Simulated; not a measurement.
Co(C5H4SeMe)(CO)2 (C8H7CoO2Se). Charge 0, multiplicity 1. Geometry PBE-D4/def2-SVP, basis def2-TZVP.

```
run  HOMO (eV)  LUMO (eV)
  A      -5.42      -2.92
  B      -5.31      -2.49
  C      -6.23      -1.17
  D      -5.17      -2.64
```

Single mean-field runs in def2-TZVP are fitted with def2-universal-jkfit.

**Question.** The runs used LDA (SPW92), PBE, PBE0, r2SCAN. Estimate which is which.

**Answer.** A LDA (SPW92) (0 % exact exchange); B r2SCAN (0 % exact exchange); C PBE0 (25 % exact exchange); D PBE (0 % exact exchange). Exact exchange lowers occupied and raises empty levels; among semilocal functionals meta-GGAs tend to open the gap a little, and such runs are hard to tell apart. The gap grows from 2.50 eV (LDA (SPW92)) to 5.05 eV (PBE0). The restricted singlet is unstable towards broken spin symmetry in Hartree–Fock (as tested in another run); at LDA (SPW92)/def2-TZVP, r2SCAN-D4/def2-TZVP, PBE0-D4/def2-TZVP, PBE-D4/def2-TZVP this wasn't settled.

Run times: 4 timed runs behind this (inputs of 19 atoms) took 3.2 to 4.5 s of wall time each, on one NVIDIA H100 GPU, with 2 threads of AMD EPYC 7R13. The hosts and some GPUs were shared, and the program was a development build.
